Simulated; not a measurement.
Reactions of `FC1=CB1`.

Isolated molecules relaxed with PBE0-D4/def2-TZVP; ΔE leaves out vibrations. CCSD(T)/CBS adds triple-zeta CCSD(T) − MP2 to the extrapolated MP2 energy (def2 sets, frozen cores). This one scheme is used for every species, atoms too. Open shells (•) are unrestricted, without spin–orbit coupling. Spin–orbit coupling would lower the free atoms: a little for B, C, F. One conformer a species, not always the lowest.

Order these by ΔE at CCSD(T)/CBS, lowest first. (Estimate.)
A. `FC1=CB1` → `FB1C=C1`
B. `FC1=CB1` + H₂ → `B1C=C1` + H–F
C. `FC1=CB1` → `BC#CF`
D. `FC1=CB1` + H₂O → `OC1=CB1` + H–F
E. `FC1=CB1` → B• + 2 C• + F• + 2 H•

A (-1.89 eV), B (-1.08 eV), D (-0.39 eV), C (+0.97 eV), E (+26.04 eV).

Largest T1 diagnostic: 0.014, for `BC#CF`.

Wall times of runs on species here: PBE0-D4/def2-TZVP vibrational analysis (8 runs), 0.15 to 63 s each. They ran on 2 threads of various AMD EPYC and Arm Neoverse processors (where recorded). Some shared hosts; development build.
